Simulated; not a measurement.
Species: Re. Configuration: [Kr] 4d10 4f14 5s2 5p5.75 5d5.25 6s2 (fractional occupations, a model configuration).

Calculated with a radial shooting solver on a logarithmic mesh with Libxc functionals: Dirac Kohn-Sham, PBE, spin-unpolarised, spherical densities, finite nucleus; open shells fill j = l - 1/2 first; Fermi nuclear charge, rms radius 5.3698 fm.

Energy parts (eV):
| part | energy |
|---|---|
| total | -454829.15 |
| kinetic | 514084.04 |
| electron-nucleus | -1137629.62 |
| Hartree | 177773.77 |
| exchange-correlation | -9057.33 |

Orbitals (lengths in bohr, moments of r in powers of bohr; <r^-3> diverges for s and p1/2; r(90%) holds 90 % of the orbital's charge):
orbital	occ.	eigenvalue (eV)	<r^-3>	<r^4>	r(90%)
1s1/2	2	-71532.49	-	5.462e-07	0.0329
2s1/2	2	-12394.43	-	0.00008128	0.118
2p1/2	2	-11862.27	-	0.00004881	0.104
2p3/2	4	-10422.65	17110	0.00007195	0.115
3s1/2	2	-2869.490	-	0.002993	0.290
3p1/2	2	-2631.345	-	0.002634	0.281
3p3/2	4	-2318.712	3891	0.003510	0.302
3d3/2	4	-1917.832	674.2	0.002372	0.275
3d5/2	6	-1849.966	570.6	0.002588	0.281
4s1/2	2	-598.9275	-	0.06979	0.633
4p1/2	2	-499.4586	-	0.07591	0.647
4p3/2	4	-426.5297	908.6	0.1011	0.695
4d3/2	4	-263.0208	138.6	0.1282	0.739
4d5/2	6	-249.5447	114.8	0.1403	0.756
4f5/2	6	-43.7788	21.58	0.3880	0.947
4f7/2	8	-41.2660	20.55	0.4160	0.962
5s1/2	2	-85.0960	-	2.141	1.49
5p1/2	2	-55.0067	-	3.284	1.66
5p3/2	3.75	-44.0094	134.3	4.696	1.81
5d3/2	4	-5.9029	9.528	38.45	3.00
5d5/2	1.25	-5.0164	7.488	48.16	3.17
6s1/2	2	-5.9066	-	192.2	4.59
6p1/2	0	-1.6771	-	930.6	6.79
6p3/2	0	-1.1659	5.873	1593	7.74

The highest occupied level is 5d5/2 at -5.016 eV. The electron density at the nucleus is 1.547e+06 e/bohr^3.

Run time: the run behind this needed 0.2 s of wall time on one thread (processor not recorded).
